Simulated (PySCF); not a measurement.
Compound: C6H11N.
InChI=1S/C6H11N/c1-2-7-5-3-4-6-7/h2H,1,3-6H2

The closed-shell ground state was solved at several levels (PySCF, density fitting, gas phase, non-relativistic). One conformer (not necessarily the lowest) at the PBE0-D3(BJ)/def2-SVP geometry, without solvent, vibrations or thermal averaging.

```csv
level,basis functions,total energy (Eh),HOMO (eV),LUMO (eV),gap (eV),dipole (D)
CAM-B3LYP/def2-SVPD,228,-289.6271,-6.61,1.27,7.88,2.19
PBE/pcSseg-1,174,-289.5626,-4.21,0.20,4.41,2.22
PBE0/pcSseg-1,174,-289.5996,-5.29,1.15,6.44,2.19
```

(1) What might B3LYP/pcJ-1 (299 basis functions) give for the same quantities?

(2) Over all these levels, which gives the widest orbital gap and which the narrowest?

(3) How far do the dipole and the HOMO energy spread over the levels?

Results:

(1) Total energy -290.0053 Eh, HOMO -5.08 eV, LUMO 0.90 eV, gap 5.98 eV, dipole 2.18 D.

(2) CAM-B3LYP/def2-SVPD (range-separated hybrid) has the widest, 7.88 eV, and PBE/pcSseg-1 (GGA) the narrowest, 4.41 eV. Functional and basis both differ between the two, so the spread mixes both effects.

(3) The dipole runs from 2.18 to 2.22 D (mean 2.20 D) and the HOMO from -6.61 to -4.21 eV.

Wall-clock times with 18 atoms in the input: PBE0/pcSseg-1 NMR shielding, 18 s; PBE/pcSseg-1 NMR shielding, 28 s; TDDFT CAM-B3LYP/def2-SVPD, 62 s; B3LYP/pcJ-1 indirect spin-spin coupling, 72 s. They ran on one thread (processor not recorded). This isn't a like-for-like benchmark.
